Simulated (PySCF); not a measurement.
## Atomic charges by several schemes

Species: C8H16N2.
SMILES with atom numbers: `[CH3:1][C@@H:2]1[CH2:3][CH2:4][CH2:5][N:6]([CH:7]2[CH2:8][CH2:9]2)[NH:10]1` (hydrogens: H11, H12, H13 on C1; H14 on C2; H15, H16 on C3; H17, H18 on C4; H19, H20 on C5; H21 on C7; H22, H23 on C8; H24, H25 on C9; H26 on N10)

Structure used (GFN2-xTB), in Å, numbered top down from 1:
```
atom  x, y, z in Å
C1     2.4903    1.4331   -0.1848
C2     1.5713    0.3155    0.2933
C3     1.9085   -1.0279   -0.3719
C4     0.8971   -2.0800    0.0800
C5    -0.5245   -1.5696   -0.1525
N6    -0.6789   -0.3008    0.5470
C7    -2.0396    0.1354    0.6402
C8    -2.3904    1.5822    0.7328
C9    -2.7804    0.8038   -0.4920
N10    0.1898    0.6906    0.0365
H11    2.2245    2.3660    0.3043
H12    3.5253    1.1948    0.0458
H13    2.3975    1.5678   -1.2610
H14    1.6569    0.2066    1.3802
H15    1.8584   -0.9114   -1.4591
H16    2.9217   -1.3371   -0.1123
H17    1.0260   -2.2685    1.1473
H18    1.0482   -3.0174   -0.4584
H19   -1.2524   -2.2769    0.2495
H20   -0.7133   -1.4595   -1.2371
H21   -2.6085   -0.5576    1.2504
H22   -3.1626    1.8771    1.4264
H23   -1.5822    2.2889    0.6382
H24   -3.8198    0.5545   -0.6420
H25   -2.2498    1.0123   -1.4084
H26    0.0659    0.8006   -0.9790
```

Density: PBE0/pcSseg-1 (PySCF); schemes: Mulliken, IAO, Hirshfeld and ESP-fitted. One conformer (not necessarily the lowest) at the GFN2-xTB geometry, without solvent, vibrations or thermal averaging.

Problem. Atoms with like bonding are taken together and averaged. For which atoms does the sign change between the 4 schemes (beyond +0.03 e in one, beyond −0.03 e in another)?

Solution. C2. Atomic charges aren't observables, and each scheme defines them in its own way.

Problem. At which atom do the 4 schemes differ most?

Solution. At C1: from -0.635 (ESP-fitted) to -0.122 e (Hirshfeld), 0.513 e apart.

Problem. Do the Mulliken, IAO, Hirshfeld and ESP-fitted schemes agree on where the charge is lowest?

Solution. The schemes don't all agree: Mulliken N6 (-0.448); IAO C1 (-0.424); Hirshfeld C1 (-0.122); ESP-fitted C1 (-0.635).

Problem. Tabulate the Mulliken, IAO, Hirshfeld and ESP-fitted charges.

Solution. In e; atoms taken as equivalent share a row and are averaged (×n: the atom named and its like, n in all):

| atom | environment | Mulliken | IAO | Hirshfeld | ESP-fitted |
| --- | --- | --- | --- | --- | --- |
| C1 | methyl carbon | -0.186 | -0.424 | -0.122 | -0.635 |
| C2 | sp3 carbon bound to nitrogen | -0.121 | +0.004 | +0.015 | +0.285 |
| C3 | ring CH2 carbon | -0.195 | -0.277 | -0.080 | -0.177 |
| C4 | ring CH2 carbon | -0.184 | -0.259 | -0.076 | -0.135 |
| C5 | sp3 carbon bound to nitrogen | -0.003 | -0.159 | -0.035 | -0.019 |
| N6 | hydrazine nitrogen | -0.448 | -0.165 | -0.050 | -0.281 |
| C7 | sp3 carbon bound to nitrogen | -0.014 | -0.034 | -0.005 | -0.075 |
| C8 | three-membered-ring carbon | -0.187 | -0.296 | -0.099 | -0.180 |
| C9 | three-membered-ring carbon | -0.235 | -0.333 | -0.108 | -0.414 |
| N10 | hydrazine nitrogen | -0.309 | -0.323 | -0.102 | -0.416 |
| H11/H12/H13 | methyl hydrogen | +0.111 | +0.141 | +0.040 | +0.162 |
| H14 | methine hydrogen | +0.119 | +0.141 | +0.036 | +0.086 |
| H15 | methylene hydrogen | +0.097 | +0.120 | +0.029 | +0.073 |
| H16 | methylene hydrogen | +0.119 | +0.133 | +0.039 | +0.067 |
| H17 | methylene hydrogen | +0.116 | +0.137 | +0.035 | +0.069 |
| H18 | methylene hydrogen | +0.117 | +0.134 | +0.039 | +0.061 |
| H19 | methylene hydrogen | +0.114 | +0.140 | +0.044 | +0.091 |
| H20 | methylene hydrogen | +0.081 | +0.096 | +0.019 | +0.055 |
| H21 | methine hydrogen | +0.114 | +0.144 | +0.045 | +0.175 |
| H22 | methylene hydrogen | +0.124 | +0.146 | +0.046 | +0.120 |
| H23 | methylene hydrogen | +0.144 | +0.165 | +0.037 | +0.106 |
| H24 | methylene hydrogen | +0.124 | +0.146 | +0.043 | +0.165 |
| H25 | methylene hydrogen | +0.119 | +0.139 | +0.038 | +0.161 |
| H26 | N–H hydrogen | +0.163 | +0.201 | +0.090 | +0.330 |

Mean size of the charges over all atoms: ESP-fitted 0.179 e, IAO 0.175 e, Mulliken 0.145 e, Hirshfeld 0.052 e. Each set sums to the total charge, 0, to within 0.001 e. The Mulliken scheme counts on each atom the diagonal of the density matrix times the overlap matrix over that atom's basis functions.

Some averages cover members that differ in this geometry: H11/H12/H13, Mulliken +0.096 to +0.123 e.

Problem. How many electrons does the IAO scheme count on C1?

Solution. Z − q = 6 − (-0.424) = 6.424.

Problem. Sum the charges by element.

Solution. 
```csv
element,atoms,Mulliken,IAO,Hirshfeld,ESP-fitted
C,8,-1.125,-1.777,-0.509,-1.349
N,2,-0.757,-0.488,-0.152,-0.697
H,16,+1.882,+2.264,+0.661,+2.046
```

Problem. How closely do the schemes follow one another over all atoms?

Solution. Correlation coefficient and root-mean-square difference: IAO with Hirshfeld 0.99, 0.138 e; Hirshfeld with ESP-fitted 0.92, 0.173 e; IAO with ESP-fitted 0.90, 0.100 e; Mulliken with IAO 0.88, 0.092 e; Mulliken with Hirshfeld 0.88, 0.119 e; Mulliken with ESP-fitted 0.79, 0.139 e.

Cost: the PBE0/pcSseg-1 NMR shielding run behind this (26 atoms in its input) took 3.2 min of wall time on one thread (processor not recorded).
